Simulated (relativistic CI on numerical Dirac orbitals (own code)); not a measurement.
## Electric-dipole transitions in Fl¹⁰⁵⁺

These numbers are calculated, not measured: Dirac-Coulomb-Breit CI, KLI orbitals optimised for each configuration, QED by a radiative potential, unscaled Slater integrals (own radial code, finite nucleus).

Configuration list (outside the closed core 1s2): 2s2 2p5, 2s 2p6, 2s2 2p4 3s, 2s2 2p4 3p, 2s2 2p4 3d, 2p6 3s, 2s 2p5 3s, 2p6 3p, 2s2 2p4 4s, 2p6 3d, 2s2 2p4 4p, 2s 2p5 3p, 2s2 2p3 3s2, 2s2 2p4 4d, 2s2 2p4 4f, 2s 2p5 3d, 2s2 2p3 3s 3p, 2s2 2p4 5s, 2s2 2p3 3s 3d, 2s2 2p4 5p, 2s2 2p3 3p2, 2s2 2p4 5d, 2s2 2p4 5f, 2s2 2p4 5g, 2s2 2p3 3p 3d, 2s2 2p3 3d2, 2s 2p4 3s2, 2s 2p5 4s, 2s 2p4 3s 3p, 2s 2p5 4p, 2s 2p5 4d, 2s 2p5 4f, 2s 2p4 3s 3d, 2s 2p4 3p2, 2s 2p4 3p 3d, 2s 2p5 5s. Levels of other configurations are missing.

| λ vac (nm) | Lower | Upper | A (s⁻¹) | gf | Branching (%) |
| --- | --- | --- | --- | --- | --- |
| 0.03512 | 2s2 2p5 2P°_3/2 [1] | 2s2 2p4 3d 2D_3/2 [135] | 1.28e+16 | 9.47e-01 | 96.7 |
| 0.03513 | 2s2 2p5 2P°_3/2 [1] | 2s2 2p4 3d 2F_5/2 [134] | 8.44e+15 | 9.37e-01 | 98.3 |
| 0.05192 | 2s2 2p4 3s 2P_3/2 [5] | 2s2 2p3 3s 3d 2D°_5/2 [221] | 1.29e+16 | 3.12e+00 | n/a |
| 0.05194 | 2s2 2p4 3s 4P_5/2 [4] | 2s2 2p3 3s 3d 4D°_7/2 [219] | 1.27e+16 | 4.10e+00 | n/a |
| 0.05196 | 2s2 2p4 3p 2D°_5/2 [7] | 2s2 2p3 3p 3d 2F_7/2 [229] | 1.38e+16 | 4.47e+00 | n/a |
| 0.05197 | 2s2 2p4 3p 4P°_3/2 [8] | 2s2 2p3 3p 3d 4P_5/2 [228] | 1.34e+16 | 3.24e+00 | n/a |
| 0.05198 | 2s2 2p4 3s 4P_5/2 [4] | 2s2 2p3 3s 3d 2D°_5/2 [217] | 5.63e+15 | 1.37e+00 | n/a |
| 0.05218 | 2s2 2p5 2P°_1/2 [2] | 2s2 2p4 3d 2D_3/2 [149] | 1.68e+16 | 2.75e+00 | 99.5 |
| 0.05219 | 2s2 2p5 2P°_3/2 [1] | 2s2 2p4 3d 2D_5/2 [25] | 5.20e+15 | 1.27e+00 | 99.9 |
| 0.05220 | 2s 2p6 2S_1/2 [3] | 2s 2p5 3d 2P°_3/2 [165] | 1.20e+16 | 1.95e+00 | 80.7 |
| 0.05237 | 2s2 2p5 2P°_3/2 [1] | 2s2 2p4 3d 2P_3/2 [24] | 1.19e+16 | 1.97e+00 | 100.0 |
| 0.05237 | 2s2 2p5 2P°_3/2 [1] | 2s2 2p4 3d 2D_5/2 [23] | 1.11e+16 | 2.73e+00 | 100.0 |
| 0.05248 | 2s 2p6 2S_1/2 [3] | 2s 2p5 3d 2P°_1/2 [162] | 1.71e+16 | 1.41e+00 | 92.1 |
| 0.14653 | 2s2 2p4 3p 4D°_7/2 [10] | 2s2 2p4 4d 4F_9/2 [42] | 8.62e+14 | 2.77e+00 | 98.5 |
| 0.15013 | 2s2 2p4 3d 2F_7/2 [15] | 2s2 2p4 4f 2G°_9/2 [47] | 1.77e+15 | 5.97e+00 | 92.6 |
| 0.15021 | 2s2 2p4 3d 2F_5/2 [16] | 2s2 2p4 4f 2G°_7/2 [48] | 1.35e+15 | 3.65e+00 | 70.2 |
| 0.15022 | 2s2 2p4 3d 2D_3/2 [19] | 2s2 2p4 4f 2F°_5/2 [58] | 1.53e+15 | 3.11e+00 | 81.3 |
| 0.16012 | 2s2 2p4 3d 4F_9/2 [20] | 2s2 2p4 4f 4G°_11/2 [57] | 1.75e+15 | 8.08e+00 | 99.3 |
| 0.16013 | 2s2 2p4 3d 2F_7/2 [21] | 2s2 2p4 4f 2G°_9/2 [59] | 1.53e+15 | 5.87e+00 | 86.7 |
| 0.16054 | 2s2 2p4 3d 2D_5/2 [25] | 2s2 2p4 4f 2F°_7/2 [66] | 1.73e+15 | 5.35e+00 | 96.5 |
| 0.16139 | 2s2 2p4 3d 2D_5/2 [23] | 2s2 2p4 4f 2F°_7/2 [60] | 1.32e+15 | 4.11e+00 | 71.7 |
| 0.32946 | 2s2 2p4 3s 4P_5/2 [4] | 2s2 2p4 3p 4D°_7/2 [10] | 1.84e+14 | 2.39e+00 | 96.1 |
| 0.33013 | 2s2 2p4 3p 2D°_5/2 [7] | 2s2 2p4 3d 2F_7/2 [15] | 1.37e+14 | 1.79e+00 | 99.9 |
| 0.34185 | 2s2 2p4 4d 4F_9/2 [42] | 2s2 2p4 5f 4G°_11/2 [102] | 3.25e+14 | 6.84e+00 | 35.2 |
| 0.34571 | 2s2 2p4 4f 2G°_9/2 [47] | 2s2 2p4 5g 2H_11/2 [106] | 5.36e+14 | 1.15e+01 | 93.6 |
| 0.34584 | 2s2 2p4 4f 2G°_7/2 [48] | 2s2 2p4 5g 2H_9/2 [108] | 4.67e+14 | 8.37e+00 | 81.6 |
| 0.35434 | 2s2 2p4 4f 4G°_11/2 [57] | 2s2 2p4 5g 4H_13/2 [112] | 5.36e+14 | 1.41e+01 | 96.9 |
| 0.35441 | 2s2 2p4 4f 2G°_9/2 [59] | 2s2 2p4 5g 2H_11/2 [113] | 4.93e+14 | 1.11e+01 | 89.0 |
| 0.35456 | 2s2 2p4 4f 2F°_7/2 [66] | 2s2 2p4 5g 2G_9/2 [121] | 5.36e+14 | 1.01e+01 | 96.8 |
| 0.35473 | 2s2 2p4 4f 2F°_7/2 [60] | 2s2 2p4 5g 2G_9/2 [114] | 4.58e+14 | 8.64e+00 | 82.8 |

Terms are leading LS components. Brackets give the number of a level in order of energy, since labels repeat. The list gives strong lines, with weight on those to low levels, without lines whose two gauges differ by over a factor of 2.5, among the lowest 316 of 1520 levels, so that lines to higher ones, which can be the strongest, are missing. Levels whose partners in the same complex of configurations lie outside the list can be far off, and so can their lines. Rates are taken at the computed energies, electric ones in the length gauge.

At this charge energies of transitions that change n are usually good to better than 1 %, and those within a shell (Δn = 0) to a few per cent.

LS names give the leading component of a level, which can be under half, so a name can repeat, a term be missing and a line seem to break the LS rules.

The calculation behind this took 2 s of wall time on one thread (processor not recorded).
